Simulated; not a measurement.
Cd IV, configuration [Kr] 4d8 5p1 (not the ground configuration). All-electron calculation, non-relativistic Kohn-Sham, BLYP, spin-unpolarised, spherical densities, point nucleus; relativity is left out, which matters for an element this heavy. Program: a radial shooting solver on a logarithmic mesh with Libxc functionals.

Unscreened Slater integrals over Kohn-Sham orbitals (eV). Empty in this configuration: 5s.

\begin{tabular}{lr}
integral & value \\ \hline
F0(5p,5p) & 9.4117 \\
F2(5p,5p) & 5.1372 \\
F0(5p,4d) & 11.631 \\
F2(5p,4d) & 3.4520 \\
G1(5p,4d) & 1.2239 \\
G3(5p,4d) & 1.1082 \\
F0(5p,4p) & 11.886 \\
F2(5p,4p) & 2.8710 \\
G0(5p,4p) & 0.58484 \\
G2(5p,4p) & 0.75348 \\
F0(5p,4s) & 11.957 \\
G1(5p,4s) & 0.77215 \\
F0(5p,5s) & 9.9919 \\
G1(5p,5s) & 6.7636 \\
F0(4d,4d) & 21.280 \\
F2(4d,4d) & 10.728 \\
F4(4d,4d) & 7.0698 \\
F0(4d,4p) & 23.148 \\
F2(4d,4p) & 11.671 \\
G1(4d,4p) & 14.822 \\
G3(4d,4p) & 9.1269 \\
F0(4d,4s) & 23.699 \\
G2(4d,4s) & 11.219 \\
F0(4d,5s) & 13.017 \\
G2(4d,5s) & 1.7992 \\
F0(4p,4p) & 25.589 \\
F2(4p,4p) & 13.450 \\
F0(4p,4s) & 26.335 \\
G1(4p,4s) & 17.998 \\
F0(4p,5s) & 13.358 \\
G1(4p,5s) & 0.95963 \\
F0(4s,4s) & 27.157 \\
F0(4s,5s) & 13.451 \\
G0(4s,5s) & 0.66400 \\
F0(5s,5s) & 10.740 \\
\end{tabular}

Derived for the open shells (J is the average intra-shell exchange parameter used in DFT+U). 4d: Racah B = F2/49 - 5 F4/441 = 0.1388 eV, C = 35 F4/441 = 0.5611 eV, C/B = 4.04, F4/F2 = 0.659, J = (F2 + F4)/14 = 1.271 eV. 5p: J = F2/5 = 1.027 eV.

The calculation behind this took 0.11 s on one thread (processor not recorded).
